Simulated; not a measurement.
Saddle point of C2H10AlNO, closed shell (C₂H₇AlO ([CH3][Al]([CH3])[OH]) + NH₃ → CH₆AlNO ([CH3][Al]([NH2])[OH]) + CH₄; bonds formed: C2–H5; dative contacts that become bonds: Al1–N6; bonds broken: Al1–C2, H5–N6), PBE0-D4/def2-TZVP structure:

```
15
angstrom
Al -0.4356 0.3251 -0.1486
C 1.3630 0.0782 1.0484
C -0.0193 -0.1919 -1.9834
O -1.1716 1.8108 0.2799
H 0.1407 -0.6299 1.2659
N -1.1204 -1.0006 1.0280
H 1.5219 0.2782 2.1119
H 1.6592 1.0131 0.5489
H 2.0699 -0.6877 0.7212
H 0.4580 -1.1755 -2.0353
H 0.6603 0.5181 -2.4653
H -0.9235 -0.2369 -2.5991
H -1.1407 2.5964 -0.2603
H -1.7962 -0.7352 1.7320
H -1.2659 -1.9624 0.7558
```

Energies are electronic, without zero-point energy. Barriers and step energies count from the start structure reached by relaxing down the imaginary mode; all methods use the PBE0-D4 structures, on which another method's saddle can fall below an end. Computed with an electronic-structure code (basis: def2-TZVPP, with def2-QZVPP for the basis limit); correlated methods freeze the cores. B3LYP uses VWN-RPA correlation. Extrapolation: Hartree–Fock as exp(−7.88 √X), correlation as X^−2.97.

```csv
method,barrier (kcal/mol),step energy (kcal/mol)
SPW92,23.25,4.71
PBE-D4,?,0.95
BLYP-D4,29.51,-1.98
r2SCAN-D4,28.85,0.95
B97M-V,32.82,0.15
PBE0-D4,30.35,1.95
B3LYP-D4,31.91,-0.96
r2SCAN0-D4,31.34,1.67
BHLYP-D4,35.97,-0.10
CAM-B3LYP-D4,32.90,-0.28
wB97X-V,?,0.85
wB97M-V,33.13,0.86
B2PLYP,32.97,-0.90
PBE-QIDH,32.79,2.10
RPA on PBE,?,0.56
HF,43.97,-2.69
MP2,32.64,0.61
CCSD,35.93,0.52
CCSD(T),34.22,0.95
```

**Question.** Fill in the withheld barriers. (Judge from chemistry; the value comes from the calculation.)

**Answer.** The calculation gives: PBE-D4 27.11; wB97X-V 33.37; RPA on PBE 34.02 kcal/mol. Each is the energy of the saddle less that of the start structure, by the same method.

For comparison, the barrier by CCSD(T) at an estimated basis limit (MP2 extrapolated from triple and quadruple zeta, plus CCSD(T) − MP2 in triple zeta) is 33.70 kcal/mol.

The T1 diagnostic stays at or below 0.011.

The step is the kind of exchange with an N–H group that builds nitride films in atomic layer and chemical vapour deposition.

Labels in which every atom is bracketed show which atoms are joined, not bond orders.

For scale, one of the runs: CCSD(T)/def2-TZVPP, 306 basis functions, launched by `dft run in.yaml --threads 8 --pin off --events-out ev --progress --plain --max-ram 19148MiB`. Hardware: 8 CPU threads of an Arm Neoverse V2, shared host. Wall time 3 min; peak host memory 11 GiB.
